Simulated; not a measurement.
Th I, configuration [Rn] 6d2 7s2. Method: Dirac Kohn-Sham, PBEsol, spin-unpolarised, spherical densities, finite nucleus; open shells are shared between the two j in proportion to 2j + 1; Fermi nuclear charge, rms radius 5.7848 fm; computed with a radial shooting solver on a logarithmic mesh with Libxc functionals.

Normalised radial functions P(r) = r R(r) (large component), r in bohr:

r,6p1/2,6d3/2,6d5/2
0.001061,0.0098,0.0000,0.0000
0.001462,0.0133,0.0000,0.0000
0.002013,0.0183,0.0001,0.0000
0.002772,0.0254,0.0002,0.0001
0.003787,0.0353,0.0003,0.0002
0.005215,0.0497,0.0007,0.0004
0.007182,0.0697,0.0015,0.0009
0.00989,0.0960,0.0033,0.0022
0.01362,0.1271,0.0069,0.0050
0.01876,0.1565,0.0142,0.0109
0.02583,0.1689,0.0279,0.0226
0.03557,0.1395,0.0513,0.0435
0.04899,0.0448,0.0848,0.0748
0.06746,-0.1052,0.1195,0.1097
0.09216,-0.2242,0.1292,0.1244
0.1269,-0.1784,0.0771,0.0828
0.1748,0.0835,-0.0479,-0.0316
0.2407,0.3216,-0.1696,-0.1545
0.3315,0.1700,-0.1478,-0.1512
0.4565,-0.3016,0.0586,0.0338
0.6286,-0.4742,0.2696,0.2462
0.8657,0.0192,0.2311,0.2380
1.192,0.7005,-0.0895,-0.0482
1.642,0.9007,-0.4572,-0.4074
2.261,0.5961,-0.6269,-0.5988
3.089,0.2357,-0.5619,-0.5647
4.254,0.0517,-0.3745,-0.3980
5.858,0.0056,-0.1820,-0.2069
8.067,0.0002,-0.0608,-0.0754
11.11,0.0000,-0.0128,-0.0179

6p1/2: eigenvalue -29.197 eV, 4 radial nodes at r = 0.0543, 0.160, 0.375, 0.858 bohr, <r> = 1.72 bohr, 90 % of the charge inside 2.47 bohr. 6d3/2: eigenvalue -3.424 eV, 3 radial nodes at r = 0.157, 0.424, 1.11 bohr, <r> = 3.05 bohr, 90 % of the charge inside 4.73 bohr. 6d5/2: eigenvalue -2.902 eV, 3 radial nodes at r = 0.162, 0.436, 1.14 bohr, <r> = 3.22 bohr, 90 % of the charge inside 5.02 bohr.

Timing: the run behind this took 0.24 s (wall time) on one thread (processor not recorded).
